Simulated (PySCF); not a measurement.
Compound: C₂H₆O₂Se.
Bonds: C1–Se2, Se2–C3, Se2–O4 (double), Se2–O5 (double). Hydrogens: H6, H7, H8 on C1; H9, H10, H11 on C3.

A PySCF run (density fitting, gas phase, GFN2-xTB geometry) gave HOMO -8.03 eV, LUMO 0.08 eV, dipole 6.36 D.

Question: Which of these levels was it?
A. PBE0/pcSseg-1
B. PBE0/6-31G
C. CAM-B3LYP/def2-SVPD

Answer: B. It is PBE0/6-31G. All candidates on this geometry:

| level and settings | kind | basis functions | SCF cycles | E (Eh) | HOMO (eV) | LUMO (eV) | dipole (D) |
| --- | --- | --- | --- | --- | --- | --- | --- |
| PBE0/6-31G, start guess sap | global hybrid | 75 | 12 | -2630.6548 | -8.03 | 0.08 | 6.36 |
| PBE0/pcSseg-1 | global hybrid | 139 | 12 | -2630.8914 | -8.03 | 0.34 | 5.58 |
| CAM-B3LYP/def2-SVPD | range-separated hybrid | 175 | 12 | -2631.2821 | -9.69 | 0.40 | 5.94 |

The nearest other candidate, by the summed differences of HOMO and LUMO, is PBE0/pcSseg-1: its HOMO differs by 0.00 eV and its LUMO by +0.26 eV. Cycle counts include a coarse-grid stage where the run had one.

Cost: 3 timed runs behind this (inputs of 11 atoms) needed 10 to 27 s of wall time each, on one thread of Arm Neoverse V2 (where recorded). Some hosts were shared, so the times are rough.
